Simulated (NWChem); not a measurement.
GaAsH6O; SMILES of its parts [AsH3].[OH][GaH2]

```xyz
9

Ga    -0.3755     1.2603    -0.0025
H     -1.0752     1.4676     1.3917
H     -1.0531     1.3726    -1.4099
O      1.4317     1.4232    -0.0660
H      1.8312     1.5916     0.7927
As    -0.0100    -1.4649    -0.0022
H      0.9038    -1.9837     1.0875
H      0.8537    -1.9024    -1.1633
H     -0.9447    -2.6609    -0.0188
```
Atoms are numbered in this order, from 1.

Computed with NWChem. Pople sets run with spherical d functions. Structure relaxed at the PBE0/def2-SVP level. Total energies compare along this basis series because the functional is fixed.

```json
[
 {"level": "PBE/3-21G", "basis functions": "65", "energy (Ha)": "-4218.1517", "highest occupied level (eV)": "-5.54", "orbital gap (eV)": "4.90", "dipole (D)": "3.35"},
 {"level": "PBE/6-31G*", "basis functions": "90", "energy (Ha)": "-4238.2537", "highest occupied level (eV)": "?", "orbital gap (eV)": "5.22", "dipole (D)": "?"},
 {"level": "PBE/6-311G**", "basis functions": "142", "energy (Ha)": "-4238.7905", "highest occupied level (eV)": "-6.21", "orbital gap (eV)": "5.17", "dipole (D)": "3.00"},
 {"level": "PBE/def2-TZVPD", "basis functions": "202", "energy (Ha)": "-4238.8786", "highest occupied level (eV)": "-6.40", "orbital gap (eV)": "5.18", "dipole (D)": "2.99"}
]
```

Problem. Complete the blanks.

Solution. 
- PBE/6-31G*, highest occupied level (eV): -6.00
- PBE/6-31G*, dipole (D): 3.18
